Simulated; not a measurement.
The numbers below are computed, except where a source is named.
The manganese ion Mn2+, 23 electrons, occupied as [Ar] 3d5.

Code: a radial shooting solver on a logarithmic mesh with Libxc functionals. Model: Dirac Kohn-Sham, PBE, spin-unpolarised, spherical densities, finite nucleus; open shells fill j = l - 1/2 first; Fermi nuclear charge, rms radius 3.7057 fm.

Energy parts (eV):
part                      energy
total                 -31495.515
kinetic                31900.016
electron-nucleus      -74840.708
Hartree                12848.966
exchange-correlation   -1403.789

Orbitals (lengths in bohr, moments of r in powers of bohr):
orbital,occ.,eigenvalue (eV),<r>,<r^4>
1s1/2,2,-6446.163,0.06090,0.00006400
2s1/2,2,-761.2507,0.2792,0.01487
2p1/2,2,-654.5174,0.2451,0.01120
2p3/2,4,-644.0843,0.2480,0.01166
3s1/2,2,-103.6376,0.8522,1.140
3p1/2,2,-73.2225,0.8983,1.586
3p3/2,4,-71.9561,0.9072,1.650
3d3/2,4,-24.3568,1.147,7.135
3d5/2,1,-24.2335,1.152,7.249

The highest occupied level is 3d5/2 at -24.234 eV. The density falls to 0.001 e/bohr^3 at r = 3.10 bohr. Summed over all electrons, <r^2> = 16.63 bohr^2, which gives a Langevin (diamagnetic) susceptibility term of -13.2 x 10^-6 cm^3/mol. For comparison, the ionisation energy in NIST's Atomic Spectra Database is 33.67 eV (measured). In exact Kohn-Sham theory the highest level is minus the ionisation energy, but local and semilocal functionals leave it too shallow, through self-interaction and a potential that decays too fast; potentials with the right tail come closer.

Beside tabulated values, note that spin-unpolarised runs miss the spin-polarisation part of the exchange energy of open shells.

Timing: the calculation behind this took 0.1 s of wall time on one thread (processor not recorded).
